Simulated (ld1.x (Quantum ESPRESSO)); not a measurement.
# technetium: PAW pseudisation with PW91, fully relativistic reference atom.

technetium (Tc), PAW, made with ld1.x (Quantum ESPRESSO) 7.5 (PW91, fully relativistic). Core [Kr], reference 4d5 5s0 5p0 (charge +2). Waves: 5s (bound, empty): rcut 1.90, rcutus 2.55 bohr; 5s channel at 2.45 Ry: rcut 1.90, rcutus 2.55 bohr; 5p (bound, empty): rcut 2.80, rcutus 3.25 bohr; 5p channel at 0.6 Ry: rcut 2.80, rcutus 3.25 bohr; 4d (bound): rcut 1.60, rcutus 1.95 bohr; 4d channel at -1.05 Ry: rcut 1.60, rcutus 1.95 bohr. Local part: all-electron potential smoothed inside 2.50 bohr (lloc = -1). Core correction: Bessel-smoothed model core, default radius (core density twice the valence density). Augmentation charge: BESSEL, radius 1.35 bohr.

Open shells are filled in proportion to 2j + 1 (rel_dist='average').

All-electron outer shells of the reference configuration (PW91, scalar-relativistic, ld1.x):

```tsv
shell	level (eV)	outermost node (bohr)	outermost maximum (bohr)
4p	-61.67	0.51	1.03
4d	-22.57	0.50	1.27
5s	-18.50	1.27	2.53
5p	-13.22	1.43	3.05
```

Results:

- Largest excitation error: -162 meV (all-electron minus pseudo) for 4d4 5s0 5p0, out of 7 test configurations

The ghost test of this file was not conclusive.

Generation and tests took about 3.8 s on one core of a shared server CPU.
